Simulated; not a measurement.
All-electron atom: Fr LXIV in [Ar] 3d6. All-electron calculation, scalar-relativistic Kohn-Sham, PBE, spin-polarised, spherical densities, finite nucleus; open shells are filled with parallel spins first (spin-orbit coupling, left out, can overturn this in heavy ions); Fermi nuclear charge, rms radius 5.6951 fm. Program: a radial shooting solver on a logarithmic mesh with Libxc functionals.

Normalised radial functions P(r) = r R(r), r in bohr:

r,3s up
0.00189,0.7447
0.002346,0.8366
0.002911,0.9271
0.003613,1.0091
0.004485,1.0728
0.005566,1.1042
0.006908,1.0857
0.008573,0.9964
0.01056,0.8230
0.0131,0.5345
0.01626,0.1291
0.02018,-0.3761
0.02504,-0.9267
0.03108,-1.4197
0.03858,-1.7057
0.04788,-1.6182
0.05942,-1.0391
0.07375,0.0099
0.09153,1.2955
0.1136,2.4003
0.1399,2.8951
0.1736,2.6488
0.2154,1.8477
0.2674,0.9614
0.3318,0.3565
0.4118,0.0880
0.5111,0.0132

3s up: eigenvalue -8523.0 eV, 2 radial nodes at r = 0.0172, 0.0736 bohr, <r> = 0.155 bohr, 90 % of the charge inside 0.226 bohr.

The calculation behind this took 0.14 s on one thread (processor not recorded).
